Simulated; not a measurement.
Results of a calculation; reference values are marked as such.
Species: Cr4+. Configuration: [Ar] 3d2. Level of theory: Dirac Kohn-Sham, LDA (Slater exchange, Perdew-Wang correlation), spin-unpolarised, spherical densities, finite nucleus; open shells are shared between the two j in proportion to 2j + 1; Fermi nuclear charge, rms radius 3.6452 fm (a radial shooting solver on a logarithmic mesh with Libxc functionals).

Unscreened Slater integrals over Kohn-Sham orbitals (cm^-1). Large and small components are both included.

| integral | value |
|---|---|
| F0(3d5/2,3d5/2) | 196850 |
| F2(3d5/2,3d5/2) | 94181 |
| F4(3d5/2,3d5/2) | 59236 |
| F0(3d5/2,3d3/2) | 197080 |
| F2(3d5/2,3d3/2) | 94272 |
| G2(3d5/2,3d3/2) | 94208 |
| G4(3d5/2,3d3/2) | 59252 |
| F0(3d5/2,3p3/2) | 204910 |
| F2(3d5/2,3p3/2) | 99082 |
| G1(3d5/2,3p3/2) | 122180 |
| G3(3d5/2,3p3/2) | 75004 |
| F0(3d5/2,3p1/2) | 205710 |
| G3(3d5/2,3p1/2) | 75302 |
| F0(3d3/2,3d3/2) | 197300 |
| F2(3d3/2,3d3/2) | 94364 |
| F0(3d3/2,3p3/2) | 205150 |
| F2(3d3/2,3p3/2) | 99174 |
| G1(3d3/2,3p3/2) | 122230 |
| G3(3d3/2,3p3/2) | 75041 |
| F0(3d3/2,3p1/2) | 205960 |
| G1(3d3/2,3p1/2) | 122920 |
| F0(3p3/2,3p3/2) | 215220 |
| F2(3p3/2,3p3/2) | 108260 |
| F0(3p3/2,3p1/2) | 216100 |
| G2(3p3/2,3p1/2) | 108620 |
| F0(3p1/2,3p1/2) | 216990 |

Time and hardware: the calculation behind this took 0.08 s (wall time) on one thread (processor not recorded).
